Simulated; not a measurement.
Family: H-ended zinc-blende GaSb [110] rods of face-fused cages. All species are isolated molecules in the gas phase. Each species was relaxed from one start; no search for lower structures was made at this level. In the def2 sets, heavy atoms carry core potentials. All members: neutral, multiplicity 1. Level: PBE-D3(BJ)/def2-SVP.

```
species                      n (atoms other than H)     1/n  HOMO–LUMO gap (eV)
---------------------------  ----------------------  ------  ------------------
Ga23Sb23H52 rod of 10 cages                      46  0.0217                0.65
Ga19Sb19H44 rod of 8 cages                       38  0.0263                1.12
Ga15Sb15H36 rod of 6 cages                       30  0.0333                1.62
Ga11Sb11H28 rod of 4 cages                       22  0.0455            withheld
Ga7Sb7H20 rod of 2 cages                         14  0.0714                3.29
```

### Question
Fit HOMO–LUMO gap = a + b·x to the 4 complete rows by least squares, with x = 1/n. Give a, b and the rms residual, and predict the withheld value.

### Answer
Means of the 4 rows: x̄ = 0.038175, ȳ = 1.67 eV. Σ(x − x̄)² = 0.0015401 and Σ(x − x̄)(y − ȳ) = 0.077404, so b = 50.259 and a = ȳ − b·x̄ = -0.249 eV. The rms residual is 0.141 eV. At x = 0.0455 the line gives 2.04 eV. The run for Ga11Sb11H28 rod of 4 cages gave 2.30 eV, so the line is off by 0.26 eV, within twice the rms residual.

Codes: unnamed code.
